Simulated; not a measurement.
Calculated with an electronic-structure code (gas phase, PBE0-D4/def2-TZVP geometries, no zero-point term in ΔE). CCSD(T)/CBS adds triple-zeta CCSD(T) − MP2 to the extrapolated MP2 energy (def2 sets, frozen cores). This one scheme is used for every species. DFT in def2-TZVPP. Elements past krypton have def2 core potentials. For Sn outer-core shells are correlated without core-valence functions, which leaves a few kJ/mol of doubt a bond.

Reaction (ligand exchange at the Sn–C bond): `C#C[CH](Cl)[SnH3]` + `[AlH2][SH]` → `[AlH2][S][SnH3]` + `C#CCCl`

```
             level  ΔE (kJ/mol)
           PBE0-D4        -86.9
               PBE        -83.2
     HF/def2-TZVPP       -101.1
     HF/def2-QZVPP       -101.4
SCS-MP2/def2-QZVPP        -85.2
      HF/CBS(def2)       -101.5
     MP2/CBS(def2)        -85.0
    CCSD/CBS(def2)        -87.6
```

What does CCSD(T)/CBS give? (Estimate.)

The program gave: -85.5 kJ/mol. The listed levels differ from it by -1.4, 2.3, -15.6, -15.9, 0.3, -16.0, 0.5, -2.1 kJ/mol.

Largest T1 diagnostic among the species: 0.013.

From PBE to PBE0 (25 % exact exchange), in def2-TZVPP and without D4, ΔE moves by −5.3 kJ/mol. In def2-TZVPP, CCSD(T) changes the Hartree–Fock value by +20.7 kJ/mol (the triples alone add +2.1 kJ/mol) and MP2 changes it by +21.2 kJ/mol.

CCSD(T)/CBS has its own doubt, a few kJ/mol and more with outer-core shells, so smaller differences from it don't rank the levels.

Wall-clock times of runs on species here (5 to 10 atoms): PBE0-D4/def2-TZVPP single point (4 runs), 1.2 to 4.5 s each on 2 to 4 threads; CCSD(T)/def2-QZVPP single point, 59 s on 2 threads. They ran on various Arm Neoverse and Intel Xeon processors (where recorded). Some hosts were shared, and the program was a development build.
